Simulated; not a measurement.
PBE exchange is replaced step by step with exact exchange (0 % is PBE, 25 % PBE0; no dispersion term), basis def2-SVP. System: MoO2(CH2SiH3)2 (C₂H₁₀MoO₂Si₂). Total charge 0; singlet. Geometry: PBE-D4/def2-SVP.

Geometry of the singlet:

| atom | x (Å) | y (Å) | z (Å) |
| --- | --- | --- | --- |
| Mo1 | -0.4532 | 0.0846 | 0.1757 |
| O2 | -1.8212 | -0.3874 | -0.7127 |
| O3 | -0.9193 | 0.8340 | 1.6262 |
| C4 | 0.6422 | 1.4606 | -0.9659 |
| Si5 | -0.2051 | 3.0999 | -1.4159 |
| H6 | 1.5635 | 1.6804 | -0.3772 |
| H7 | 0.9273 | 0.9294 | -1.9035 |
| H8 | -1.4572 | 2.8276 | -2.2004 |
| H9 | -0.5461 | 3.8544 | -0.1627 |
| H10 | 0.7183 | 3.9462 | -2.2551 |
| C11 | 0.6665 | -1.6279 | 0.6351 |
| Si12 | -0.2445 | -3.0631 | 1.4823 |
| H13 | 1.0775 | -1.9891 | -0.3370 |
| H14 | 1.5080 | -1.2914 | 1.2832 |
| H15 | -0.8973 | -2.5823 | 2.7475 |
| H16 | -1.2874 | -3.6136 | 0.5522 |
| H17 | 0.7279 | -4.1622 | 1.8282 |

In the def2 sets Mo takes a core potential; there is no spin–orbit coupling.

```json
{"exact exchange (%)": "0", "HOMO (eV)": "-7.17", "LUMO (eV)": "-3.56", "gap (eV)": "3.61"}
{"exact exchange (%)": "10", "HOMO (eV)": "-7.71", "LUMO (eV)": "-3.29", "gap (eV)": "4.42"}
{"exact exchange (%)": "15", "HOMO (eV)": "-7.98", "LUMO (eV)": "-3.15", "gap (eV)": "4.83"}
{"exact exchange (%)": "25", "HOMO (eV)": "-8.52", "LUMO (eV)": "-2.86", "gap (eV)": "5.66"}
```

**Question.** Fit a straight line to the column «gap (eV)» against the share of exact exchange and predict its value at 40 %.

**Answer.** With x = exact exchange (%) and y = gap (eV): mean x = 12.5, mean y = 4.63; Σ(x − x̄)(y − ȳ) = 26.65, Σ(x − x̄)² = 325; slope b = 0.082, intercept a = ȳ − b·x̄ = 3.605. The residuals of the fitted rows reach 0.01. At x = 40 the line gives 3.605 + (0.082 × 40) = 6.88; the run gave 6.93, 0.05 more than the line.

Run times: 5 timed runs behind this (inputs of 17 atoms) took 2.6 to 4.1 s of wall time each (median 3.9 s), on 4 threads of Arm Neoverse V2. Among them: PBE-D4/def2-SVP single point, 2.6 s. Launch command: `dft run in.yaml --threads 4 --pin off --events-out ev --progress --plain --max-ram 4787MiB`. The hosts were shared, so the times are rough. The program was a development build.
